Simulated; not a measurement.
Values are calculated unless marked as measured or tabulated.
Correlation energies from several functionals, in hartree. Species: K [Ar] 4s1; Si2+ [Ne] 3s2. Code: a radial shooting solver on a logarithmic mesh with Libxc functionals. Model: non-relativistic Kohn-Sham, exchange-only LDA, spin-polarised, spherical densities, point nucleus. Every spin shell is full or empty, so the densities are truly spherical. Functionals are evaluated on that one density, not self-consistently.

functional         K      Si2+
PW92         -1.4867  -0.96657
VWN5         -1.4936  -0.97120
Chachiyo     -1.4606  -0.94926
PBEsol      -0.84717  -0.51259
LYP         -0.78070  -0.49729
P86         -0.83164  -0.49361
PW91        -0.79700  -0.47867
SCAN        -0.72150  -0.43748
B95         -0.85230  -0.51630
Tao-Mo      -0.67292  -0.39224

Run times: of two timed runs behind this, the shorter needed 0.1 s of wall time and the longer 0.12 s, on one thread (processor not recorded).
